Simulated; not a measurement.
Coulomb parameter of the 5f shell of the einsteinium ion Es2+ in the model configuration [Rn] 5f10 6d1, as a second difference U = [E(n + 0.25) + E(n - 0.25) - 2 E(n)] / (0.25)^2 with all orbitals relaxed. "Bare": the charge of the atom changes with n. "Screened": the 6d shell takes up the change at fixed total charge, which measures U(5f,5f) + U(6d,6d) - 2 U(5f,6d). Method: Dirac Kohn-Sham, LDA (Slater exchange, Perdew-Wang correlation), spin-unpolarised, spherical densities, finite nucleus; open shells are shared between the two j in proportion to 2j + 1; Fermi nuclear charge, rms radius 5.85 fm (estimated from 0.836 A^(1/3) + 0.57 fm); computed with a radial shooting solver on a logarithmic mesh with Libxc functionals.

| case | configuration | E - E(n) (eV) |
|---|---|---|
| start | [Rn] 5f10 6d1 | 0.000 |
| bare +0.25 | [Rn] 5f10.25 6d1 | -5.413 |
| bare -0.25 | [Rn] 5f9.75 6d1 | 6.299 |
| screened +0.25 | [Rn] 5f10.25 6d0.75 | -2.038 |
| screened -0.25 | [Rn] 5f9.75 6d1.25 | 2.222 |

U(bare) = 14.167 eV, U(screened by 6d) = 2.947 eV.

Run times: 5 timed runs behind this needed 0.28 to 0.29 s of wall time each (median 0.29 s), on one thread (processor not recorded).
